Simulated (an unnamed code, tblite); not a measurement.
Forces on trans-NiCl2(CO)2 (NiC₂Cl₂O₂) at its PBE0-D4/def2-SVP geometry. The state is a singlet with charge 0.

The xTB rows come from tblite. The restricted singlet is unstable towards broken spin symmetry in Hartree–Fock (as tested in another run); at PBE-D4/def2-TZVP this wasn't settled. No other spin state of charge 0 was run.

GFN1-xTB (tblite), largest force 0.85 eV/Å:

```xyz
7
positions Å, forces eV/Å
C     1.398    1.163    0.183   -0.652   -0.543   -0.084
C    -1.398   -1.163   -0.184    0.653    0.540    0.089
Cl    0.827   -1.229    1.563   -0.132    0.198   -0.251
Cl   -0.828    1.230   -1.559    0.133   -0.199    0.251
Ni    0.000    0.000    0.001    0.000    0.002   -0.006
O     2.261    1.877    0.297   -0.393   -0.327   -0.051
O    -2.260   -1.877   -0.301    0.392    0.328    0.052
```

GFN2-xTB (tblite), largest force 0.99 eV/Å:

```
C -0.757 -0.632 -0.096
C 0.758 0.630 0.102
Cl -0.199 0.304 -0.382
Cl 0.200 -0.304 0.382
Ni 0.000 0.002 -0.005
O -0.097 -0.082 -0.012
O 0.096 0.083 0.011
```

PBE-D4/def2-TZVP (unnamed code), largest force 1.76 eV/Å:

```
C -1.343 -1.118 -0.173
C 1.343 1.115 0.180
Cl 0.046 -0.074 0.091
Cl -0.046 0.073 -0.090
Ni -0.001 0.004 -0.003
O 1.067 0.888 0.138
O -1.067 -0.887 -0.142
```

Wall time with 7 atoms in the input: PBE-D4/def2-TZVP single point in the unnamed code, 3.3 s on 4 threads, on Arm Neoverse V2. The hosts were shared with other jobs. The unnamed code was a development build.
